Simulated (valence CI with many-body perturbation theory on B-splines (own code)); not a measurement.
## Energy levels of Ds³⁸⁺

Computed by relativistic CI+MBPT: four valence electrons over a frozen Dirac-Fock core [Xe] 4f14, radial functions for each j: 7 s, 7 p, 8 d, 6 f, 4 g, 1 h, with the one-electron correlation potential Σ1 (screened to all orders), the two-electron term Σ2, the three-electron term Σ3, Breit, model QED; selected single and double excitations, second order for the rest, scaled by the run's own slope (own B-spline code, finite nucleus).

The last digits are not significant, and no measured levels were compared; by estimate large intervals hold to a few tenths of a per cent, small ones and those within an open d or f shell to about a per cent. Excitations out of the core, of the other parity, are not computed and may begin above about 126 eV (a cautious bound); beyond it only levels of the ground parity were kept, without lifetimes.

Levels 1 to 34 of 34, with energies above the lowest level, (5d3/2^4) J=0. "Leading %" is the weight of the configuration and term that name the level; weights of strongly mixed levels are sums over their largest components and can fall short. In the jj column 3d3/2^4 stands for four electrons in 3d with j = 3/2.

```csv
No.,Configuration,Term,J,E (cm⁻¹),Leading %,Leading jj,Second component
1,5d⁴,³P,0,0,61,5d3/2^4 (99 %),23 % 5d⁴ ⁵D
2,5d⁴,⁵D,1,264340,54,5d3/2^3 5d5/2 (99 %),46 % 5d⁴ ³P
3,5d⁴,³F,4,297660,27,5d3/2^3 5d5/2 (99 %),26 % 5d⁴ ¹G
4,5d⁴,⁵D,2,304630,25,5d3/2^3 5d5/2 (98 %),20 % 5d⁴ ¹D
5,5d⁴,³F,3,312110,31,5d3/2^3 5d5/2 (98 %),20 % 5d⁴ ³G
6,5d⁴,⁵D,2,550470,60,5d3/2^2 5d5/2^2 (98 %),14 % 5d⁴ ³P
7,5d⁴,⁵D,0,551800,68,5d3/2^2 5d5/2^2 (99 %),24 % 5d⁴ ¹S
8,5d⁴,³H,4,561600,40,5d3/2^2 5d5/2^2 (99 %),32 % 5d⁴ ⁵D
9,5d⁴,⁵D,3,564170,48,5d3/2^2 5d5/2^2 (98 %),27 % 5d⁴ ³G
10,5d⁴,³H,5,576090,66,5d3/2^2 5d5/2^2 (100 %),34 % 5d⁴ ³G
11,5d⁴,¹I,6,586150,56,5d3/2^2 5d5/2^2 (100 %),44 % 5d⁴ ³H
12,5d⁴,³D,1,586740,46,5d3/2^2 5d5/2^2 (99 %),38 % 5d⁴ ³P
13,5d⁴,³F,3,593770,45,5d3/2^2 5d5/2^2 (99 %),23 % 5d⁴ ³G
14,5d⁴,³G,4,598630,51,5d3/2^2 5d5/2^2 (99 %),41 % 5d⁴ ¹G
15,5d⁴,³F,2,600930,34,5d3/2^2 5d5/2^2 (99 %),29 % 5d⁴ ³P
16,5d⁴,³F,2,632330,54,5d3/2^2 5d5/2^2 (99 %),28 % 5d⁴ ³P
17,5d⁴,³F,4,644340,64,5d3/2^2 5d5/2^2 (99 %),31 % 5d⁴ ¹G
18,5d⁴,¹D,2,676260,51,5d3/2^2 5d5/2^2 (98 %),23 % 5d⁴ ³P
19,5d⁴,¹S,0,719070,56,5d3/2^2 5d5/2^2 (96 %),43 % 5d⁴ ³P
20,5d⁴,⁵D,4,849200,43,5d3/2 5d5/2^3 (99 %),23 % 5d⁴ ³H
21,5d⁴,³F,3,850990,39,5d3/2 5d5/2^3 (99 %),36 % 5d⁴ ⁵D
22,5d⁴,³D,1,863400,43,5d3/2 5d5/2^3 (99 %),30 % 5d⁴ ³P
23,5d⁴,³G,5,870230,66,5d3/2 5d5/2^3 (100 %),34 % 5d⁴ ³H
24,5d⁴,³H,6,873250,56,5d3/2 5d5/2^3 (100 %),44 % 5d⁴ ¹I
25,5d⁴,³F,2,887710,45,5d3/2 5d5/2^3 (98 %),36 % 5d⁴ ³P
26,5d⁴,³D,3,893370,36,5d3/2 5d5/2^3 (99 %),28 % 5d⁴ ¹F
27,5d⁴,¹S,0,910110,66,5d3/2 5d5/2^3 (95 %),29 % 5d⁴ ³P
28,5d⁴,³P,1,926950,86,5d3/2 5d5/2^3 (99 %),11 % 5d⁴ ³D
29,5d⁴,³F,3,929060,62,5d3/2 5d5/2^3 (100 %),34 % 5d⁴ ¹F
30,5d⁴,¹G,4,931850,61,5d3/2 5d5/2^3 (99 %),25 % 5d⁴ ³F
31,5d⁴,¹D,2,937950,52,5d3/2 5d5/2^3 (97 %),27 % 5d⁴ ³P
32,5d⁴,³F,4,1163500,45,5d5/2^4 (99 %),20 % 5d⁴ ¹G
33,5d⁴,¹D,2,1184900,29,5d5/2^4 (98 %),26 % 5d⁴ ³P
34,5d⁴,³P,0,1243700,58,5d5/2^4 (97 %),38 % 5d⁴ ¹S
```

The ionisation energy to 5d³ ²D3/2 of the next ion comes out as 1371.3 eV (NIST: 1369 ± 4 eV (theoretical)). All 34 levels together are meant to be complete up to 1017200 cm⁻¹.

Run time: the run behind this needed 97 s (wall time) on one thread of Intel Xeon at 2.3 GHz. The host was shared with other jobs, which can slow a run.
